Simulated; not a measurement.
Reaction (cleavage of the B–P bond): `CBP` + `O=CO` → `CBOC=O` + PH₃

Program: an electronic-structure code. Geometries: PBE0-D4/def2-TZVP. ΔE: electronic, gas phase. CCSD(T)/CBS adds triple-zeta CCSD(T) − MP2 to the extrapolated MP2 energy (def2 sets, frozen cores). This one scheme is used for every species. DFT in def2-TZVPP. One conformer a species, not always the lowest.

`CBP`:

```xyz
9

C     0.023   -1.240   -0.322
B    -0.171    0.295   -0.504
P     0.646    1.577    0.597
H     0.399   -1.701   -1.241
H    -0.971   -1.684   -0.171
H     0.657   -1.542    0.513
H    -0.767    0.711   -1.458
H    -0.345    2.576    0.702
H     0.529    1.006    1.884
```

`O=CO`:

Cartesian coordinates in Å:
```
O -1.275 -0.341 0.207
C -0.275 0.301 0.090
O 0.929 -0.196 -0.205
H -0.207 1.392 0.209
H 0.828 -1.155 -0.302
```

`CBOC=O`:

```xyz
10

C    -0.349   -1.604    0.446
B     0.152   -0.320   -0.266
O     0.032    0.887    0.398
C     0.253    2.080   -0.202
O     0.120    2.303   -1.362
H    -1.118   -2.080   -0.174
H    -0.759   -1.432    1.442
H     0.459   -2.341    0.512
H     0.668   -0.321   -1.344
H     0.541    2.828    0.550
```

PH₃:

```xyz
4

P     0.022   -0.505    0.286
H    -0.947    0.497    0.557
H    -0.170   -0.419   -1.118
H     1.094    0.426    0.274
```

| level | ΔE (kJ/mol) |
| --- | --- |
| BLYP | -83.5 |
| r2SCANh | -77.7 |

(1) What does CCSD(T)/CBS give? (An estimate is asked.)

Largest T1 diagnostic among the species: 0.016.

Answers

(1) The calculation gave: -84.0 kJ/mol. The listed levels differ from it by 0.5, 6.3 kJ/mol.

From r2SCAN to r2SCAN0 (25 % exact exchange), in def2-TZVPP and without D4, ΔE moves by −3.0 kJ/mol. In def2-TZVPP, CCSD(T) changes the Hartree–Fock value by +14.3 kJ/mol (the triples alone add +2.5 kJ/mol) and MP2 changes it by +16.6 kJ/mol.

CCSD(T)/CBS has its own doubt, a few kJ/mol and more with outer-core shells, so smaller differences from it don't rank the levels.

Wall-clock times of runs on species here (4 to 10 atoms): PBE0-D4/def2-TZVPP single point (4 runs), 0.65 to 2.3 s each; PBE0-D4/def2-TZVP relaxation (4 runs), 2.5 to 38 s each; CCSD(T)/def2-TZVPP single point (4 runs), 1 to 94 s each; PBE0-D4/def2-TZVP vibrational analysis (4 runs), 8.5 s to 1.9 min each. They ran on 2 threads of various AMD EPYC and Intel Xeon processors (where recorded). Some hosts were shared, so the times are rough. The program was a development build.
